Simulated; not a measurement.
Consider the ligand exchange at the Si–Se bond: `C[SiH](S)[SeH]` + CH₃NH₂ → `CN[SiH](C)S` + H₂Se.

Calculated with an electronic-structure code (gas phase, PBE0-D4/def2-TZVP geometries, no zero-point term in ΔE). CBS: MP2 limit from def2 TZ/QZ plus the TZ coupled-cluster correction, frozen cores. DFT in def2-TZVPP. B3LYP here is the variant with VWN-RPA as its local correlation; programs differ in this. For Se outer-core shells are correlated without core-valence functions, which leaves a few kJ/mol of doubt a bond. Scalar relativity is left out up to krypton. One conformer a species, not always the lowest.

`C[SiH](S)[SeH]`:

Cartesian coordinates in Å:
```
C 0.067 -1.181 -0.502
Si -0.054 0.663 -0.274
S 1.364 1.343 1.178
Se -2.101 1.357 0.435
H -0.675 -1.515 -1.231
H -0.111 -1.699 0.442
H 1.060 -1.458 -0.867
H 0.112 1.363 -1.573
H 2.363 0.565 0.722
H -2.023 0.561 1.669
```

CH₃NH₂:

```xyz
7

C     0.364    0.005   -0.437
N    -0.718    0.225    0.509
H     1.095   -0.763   -0.145
H     0.907    0.941   -0.589
H    -0.054   -0.282   -1.404
H    -0.353    0.503    1.410
H    -1.241   -0.629    0.656
```

`CN[SiH](C)S`:

Cartesian coordinates in Å:
```
C -0.689 -0.399 -1.873
N -0.119 0.628 -1.029
Si 0.623 0.386 0.493
C -0.293 -0.938 1.427
S 0.535 2.317 1.425
H 0.027 -0.824 -2.588
H -1.541 -0.010 -2.439
H -1.063 -1.219 -1.258
H 0.129 1.470 -1.525
H 2.073 0.021 0.473
H 0.106 -1.008 2.442
H -1.358 -0.708 1.495
H -0.174 -1.918 0.956
H 1.742 2.203 2.001
```

H₂Se:

```xyz
3

Se   -0.065   -0.186   -0.655
H    -0.084   -0.906    0.622
H     0.150    1.092    0.033
```

| level | ΔE (kcal/mol) | difference from CCSD(T)/CBS |
| --- | --- | --- |
| PBE-D4 | 3.8 | 1.1 |
| r2SCAN-D4 | 2.4 | -0.3 |
| PBE0-D4 | 3.5 | 0.8 |
| B3LYP-D4 | 1.5 | -1.2 |
| ωB97X-V | 1.6 | -1.1 |
| ωB97M-V | 1.5 | -1.2 |
| B2PLYP | 1.8 | -0.9 |
| PBE | 4.1 | 1.4 |
| r2SCAN | 2.6 | -0.1 |
| PBE0 | 3.7 | 1.0 |
| B3LYP | 1.8 | -0.9 |
| HF/def2-TZVPP | 1.0 | -1.7 |
| MP2/def2-TZVPP | 2.5 | -0.2 |
| SCS-MP2/def2-TZVPP | 1.8 | -0.9 |
| CCSD/def2-TZVPP | 1.3 | -1.4 |
| CCSD(T)/def2-TZVPP | 1.5 | -1.2 |
| HF/def2-QZVPP | 0.8 | -1.9 |
| MP2/def2-QZVPP | 3.0 | 0.3 |
| SCS-MP2/def2-QZVPP | 2.3 | -0.4 |
| HF/CBS(def2) | 0.8 | -1.9 |
| MP2/CBS(def2) | 3.6 | 0.9 |
| CCSD/CBS(def2) | 2.4 | -0.3 |
| CCSD(T)/CBS | 2.7 | 0 |

Largest T1 diagnostic among the species: 0.010.

CCSD(T)/CBS has its own doubt, a few kJ/mol and more with outer-core shells, so smaller differences from it don't rank the levels.

Wall times of runs on species here (3 to 14 atoms): PBE-D4/def2-TZVPP single point (4 runs), 0.8 to 3.5 s each; B97M-V/def2-TZVPP single point (3 runs), 2.3 to 13 s each; r2SCAN-D4/def2-TZVPP single point (4 runs), 1.3 to 6.5 s each; wB97M-V/def2-TZVPP single point (4 runs), 1.8 to 16 s each; PBE0-D4/def2-TZVP vibrational analysis (3 runs), 4.5 s to 4.4 min each; CCSD(T)/def2-TZVPP single point (4 runs), 1.4 s to 14 min each. They ran on 2 to 4 threads of AMD EPYC 7R13 or Arm Neoverse V1 (where recorded). Some hosts were shared with other jobs. The program was a development build.
